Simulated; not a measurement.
CH3AlNSi, SMILES `[C-]#[N+][Al-][SiH3]` (charge -1, multiplicity 3).

Z-matrix (Å, degrees):
```
Si
H 1 1.4997
H 1 1.5062 2 103.69
H 1 1.5062 2 103.80 3 -106.30
Al 1 2.4418 2 109.23 3 126.87
N 5 1.8830 1 115.43 2 179.68
C 6 1.1719 1 146.95 2 179.12
```
Charge -1, spin multiplicity 3.

Question: Give the natural occupations of the active orbitals, the CASSCF energy and the corrected energy for frozen-core SC-NEVPT2@CASSCF(6e,6o)/aug-cc-pVTZ // B3LYP-D3(BJ)/def2-TZVPD.

Answer: 
- natural occupations = 1.95, 1.95, 1.00, 1.00, 0.05, 0.05
- CASSCF energy = -625.0490 Ha
- corrected energy = -625.4908 Ha
